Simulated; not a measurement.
Values are calculated unless marked as measured or tabulated.
All-electron atom: Ts in [Rn] 5f14 6d9 7s2 7p6 (a chosen configuration; the ground configuration is not known).

Level of theory: Dirac Kohn-Sham, PBE, spin-unpolarised, spherical densities, point nucleus; open shells fill j = l - 1/2 first (a radial shooting solver on a logarithmic mesh with Libxc functionals).

Energy parts (eV):
part                       energy
total                 -1465039.80
kinetic                2315293.38
electron-nucleus      -4268732.48
Hartree                 509556.42
exchange-correlation    -21157.12

Orbitals (lengths in bohr, moments of r in powers of bohr; r(90%) holds 90 % of the orbital's charge):
orbital  occ.  eigenvalue (eV)  r(90%)      <r^2>       <r>
1s1/2       2        -219139.0  0.0171  0.0001162  0.008827
2s1/2       2        -45622.30  0.0593   0.001642   0.03630
2p1/2       2        -44174.82  0.0497   0.001042   0.02787
2p3/2       4        -29991.78  0.0692   0.002199   0.04239
3s1/2       2        -12348.88   0.146    0.01106   0.09745
3p1/2       2        -11726.60   0.139   0.009656   0.09003
3p3/2       4        -8263.780   0.174    0.01570    0.1159
3d3/2       4        -7443.202   0.154    0.01142   0.09854
3d5/2       6        -6896.124   0.162    0.01291    0.1053
4s1/2       2        -3619.544   0.301    0.04990    0.2096
4p1/2       2        -3328.328   0.299    0.04844    0.2056
4p3/2       4        -2326.529   0.364    0.07240    0.2523
4d3/2       4        -1923.108   0.359    0.06815    0.2431
4d5/2       6        -1772.266   0.375    0.07469    0.2549
4f5/2       6        -1244.839   0.355    0.06294    0.2338
4f7/2       8        -1199.819   0.362    0.06577    0.2392
5s1/2       2        -993.9429   0.580     0.1902    0.4120
5p1/2       2        -864.4464   0.593     0.1970    0.4183
5p3/2       4        -568.2015   0.717     0.2889    0.5073
5d3/2       4        -394.3581   0.763     0.3192    0.5309
5d5/2       6        -354.5146   0.798     0.3495    0.5557
5f5/2       6        -146.3684   0.923     0.4436    0.6200
5f7/2       8        -137.2341   0.945     0.4643    0.6344
6s1/2       2        -211.0701    1.14     0.7441    0.8177
6p1/2       2        -162.1404    1.22     0.8341    0.8643
6p3/2       4         -92.4596    1.52      1.295     1.077
6d3/2       4         -37.1088    1.88      1.897     1.295
6d5/2       5         -30.6882    2.01      2.149     1.377
7s1/2       2         -26.5671    2.61      3.759     1.834
7p1/2       2         -14.0936    3.11      5.174     2.140
7p3/2       4          -5.4543    4.49      10.41     3.015

The highest occupied level is 7p3/2 at -5.454 eV. The density falls to 0.001 e/bohr^3 at r = 4.90 bohr. Summed over all electrons, <r^2> = 100.2 bohr^2, which gives a Langevin (diamagnetic) susceptibility term of -79.4 x 10^-6 cm^3/mol.

The calculation behind this took 0.26 s on one thread (processor not recorded).
